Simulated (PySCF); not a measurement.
C₂H₆AlNO, neutral, multiplicity 1. Atoms are numbered in the order given.

```xyz
11

Al    -1.5759     0.3560    -0.0274
H     -2.1479    -0.7748     0.9613
H     -1.9553     0.3514    -1.5980
O     -1.2950     1.8953     0.7517
H     -1.2457     2.6941     0.2041
C      2.7180    -1.4824    -0.2745
C      1.3953    -0.8910    -0.2313
N      0.3319    -0.4159    -0.1909
H      3.4491    -0.8064     0.2119
H      3.0272    -1.6505    -1.3253
H      2.7163    -2.4531     0.2604
```
Charge 0, spin multiplicity 1.

Geometry optimised at PBE-D3(BJ)/def2-SVP. The structure was generated by enumeration; whether it is a known compound was not checked.

The numbers are results of PySCF with PBE/pcSseg-1, not measurements.

GIAO shieldings, no solvent; atoms listed in one row are averaged. δ = σ(ref) − σ: ¹H against TMS (σ = 31.49 ppm); ¹⁷O against H2O (σ = 334.3 ppm); ¹³C against TMS (σ = 182.0 ppm); ¹⁵N against NH3 (σ = 267.0 ppm), references at their B3LYP-D3(BJ)/def2-TZVP geometries, non-relativistic.

### Question
Estimate the chemical shifts. (Estimate from the structure and the level; the computed values follow.)

### Answer

```json
[
 {"nucleus": "¹H", "atoms": "H3", "count": "1", "δ (ppm)": "4.59"},
 {"nucleus": "¹H", "atoms": "H2", "count": "1", "δ (ppm)": "4.44"},
 {"nucleus": "¹H", "atoms": "H9, H10, H11", "count": "3", "δ (ppm)": "2.78"},
 {"nucleus": "¹H", "atoms": "H5", "count": "1", "δ (ppm)": "0.95"},
 {"nucleus": "¹⁷O", "atoms": "O4", "count": "1", "δ (ppm)": "32.8"},
 {"nucleus": "¹³C", "atoms": "C7", "count": "1", "δ (ppm)": "126.0"},
 {"nucleus": "¹³C", "atoms": "C6", "count": "1", "δ (ppm)": "5.2"},
 {"nucleus": "¹⁵N", "atoms": "N8", "count": "1", "δ (ppm)": "254.3"}
]
```
